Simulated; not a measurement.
Results of a calculation; reference values are marked as such.
Polarisability of the plutonium ion Pu+, [Rn] 5f6 7s1, at imaginary frequency. Code: a radial shooting solver on a logarithmic mesh with Libxc functionals. Model: non-relativistic Kohn-Sham, LDA (Slater exchange, Perdew-Wang correlation), spin-polarised, spherical densities, point nucleus; open shells are filled with parallel spins first (spin-orbit coupling, left out, can overturn this in heavy ions); relativity is left out, which matters for an element this heavy. Response by self-consistent Sternheimer equations with the Hartree and adiabatic LDA kernel.

w (hartree)  alpha1(iw) (bohr^3)
0.00266                    115.8
0.0143                     113.7
0.0360                     103.3
0.0697                     80.60
0.118                      53.84
0.186                      33.82
0.280                      21.89
0.413                      15.00
0.605                      10.59
0.892                      7.311
1.35                       4.689
2.12                       2.693
3.59                       1.324
6.94                      0.4964
17.5                      0.1122

Static values: alpha1 = 115.9 bohr^3 (17.18 angstrom^3; uncoupled 164.0). The dipole shielding factor is 0.989, as the force sum rule N/Z = 0.989 demands.

The run behind this needed 2.3 s on one thread (processor not recorded).
